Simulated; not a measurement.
Values are calculated unless marked as measured or tabulated.
All-electron atom: the nobelium ion No+ in [Rn] 5f14 6f1 (not the ground configuration). Level of theory: scalar-relativistic Kohn-Sham, exchange-only B88, spin-unpolarised, spherical densities, finite nucleus; Fermi nuclear charge, rms radius 5.9 fm (estimated from 0.836 A^(1/3) + 0.57 fm) (a radial shooting solver on a logarithmic mesh with Libxc functionals). Some entries of the table are withheld. Estimate them.

| orbital | occ. | eigenvalue (hartree) | <r^2> (bohr^2) |
|---|---|---|---|
| 1s | 2 | -5510.932 | 0.0001927 |
| 2s | 2 | -1074.025 | 0.002837 |
| 2p | 6 | -855.1331 | 0.002706 |
| 3s | 2 | -279.9591 | 0.01824 |
| 3p | 6 | -220.5784 | 0.02051 |
| 3d | 10 | -177.0784 | 0.01727 |
| 4s | 2 | (1) | 0.08242 |
| 4p | 6 | -56.26517 | 0.09940 |
| 4d | 10 | -39.68773 | 0.1073 |
| 4f | 14 | -23.13773 | 0.1005 |
| 5s | 2 | -17.73248 | 0.3326 |
| 5p | 6 | -11.49966 | 0.4330 |
| 5d | 10 | -5.77132 | 0.5824 |
| 6s | 2 | -2.73051 | 1.629 |
| 6p | 6 | (2) | 2.737 |
| 5f | 14 | -0.60053 | 1.370 |
| 6f | 1 | -0.07953 | 93.15 |

Answer. 
(1) 4s eigenvalue (hartree): -75.57334
(2) 6p eigenvalue (hartree): -1.33243

Time and hardware: the run behind this took 0.39 s on one thread of Arm Neoverse N1. The host was shared with other jobs, which can slow a run.
